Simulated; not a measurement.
A nudged elastic band was laid between two geometries of AlCl2F + H2 (6 atoms, charge 0, multiplicity 1).

Level of theory: RKS B3LYP-D4/def2-SVP.

```json
{
 "movable images": "7",
 "climbing image": "yes",
 "spring": "5.0 eV/Å²",
 "optimiser": "quadratic models (default)",
 "start path": "through a guess of the saddle point",
 "force threshold": "0.05 eV/Å",
 "iteration limit": "60",
 "end points": "relaxed"
}
```

Image 0:

```xyz
6
Properties=species:S:1:pos:R:3
Al 0.007 0.136 0.100
F 0.005 0.614 1.690
Cl 1.817 0.051 -0.930
Cl -1.808 -0.020 -0.913
H 0.066 -2.098 0.647
H 0.048 -1.767 1.337
```

Image 8:

```xyz
6
Properties=species:S:1:pos:R:3
Al 0.022 -0.601 -0.277
F 0.018 -0.060 1.704
Cl 1.809 0.320 -0.926
Cl -1.807 0.243 -0.912
H 0.056 -2.117 0.161
H 0.037 -0.869 2.182
```

Problem. Which bonds break or form, and what moves?

Solution. Bonds broken: H5–H6. Bonds formed: Al1–H5, F2–H6. AlCl2F + H2 becomes AlCl2FH2.

Problem. What energy profile does the band end with?

Solution. It converged. The highest image is number 5 of 0 to 8, 122.0 kJ/mol above the first end and 13.4 kJ/mol above the last; the last end lies 108.6 kJ/mol above the first. A vibrational analysis at the climbing image gives one clearly imaginary mode, 678i cm⁻¹: a first-order saddle point. The orbitals stay closed-shell, which can raise the energy where a bond breaks towards radicals; this wasn't checked here.

```tsv
image	path coordinate (Å)	energy (kJ/mol)	H5–H6 (Å)	Al1–H5 (Å)	F2–H6 (Å)
0	0.00	0.0	0.77	2.30	2.41
1	0.25	3.0	0.77	2.22	2.11
2	0.50	16.3	0.78	2.07	1.83
3	0.75	48.5	0.82	1.90	1.57
4	1.01	99.6	0.97	1.77	1.30
5	1.26	122.0	1.22	1.68	1.07
6	1.56	115.3	1.58	1.62	0.97
7	1.86	110.4	1.97	1.59	0.95
8	2.15	108.6	2.38	1.58	0.94
```

Problem. What is the geometry of the highest image?

Solution. 
```xyz
6
Properties=species:S:1:pos:R:3:forces:R:3
Al 0.015 -0.399 -0.124 0.02 0.01 0.02
F 0.023 -0.035 1.752 0.00 -0.01 -0.02
Cl 1.827 0.195 -0.988 -0.01 0.00 0.00
Cl -1.823 0.134 -0.971 0.00 0.00 0.00
H 0.050 -1.881 0.664 -0.01 0.00 0.00
H 0.043 -1.097 1.599 0.00 0.01 0.01
```

Problem. What are the harmonic wavenumbers there?

Solution. 678i, 146, 148, 236, 467, 475, 624, 664, 1134, 1178, 1680, 2171 cm⁻¹.

Run time: 2.6 min on 1 thread of Arm Neoverse V2, with other jobs on the host, peak memory 0.15 GiB.
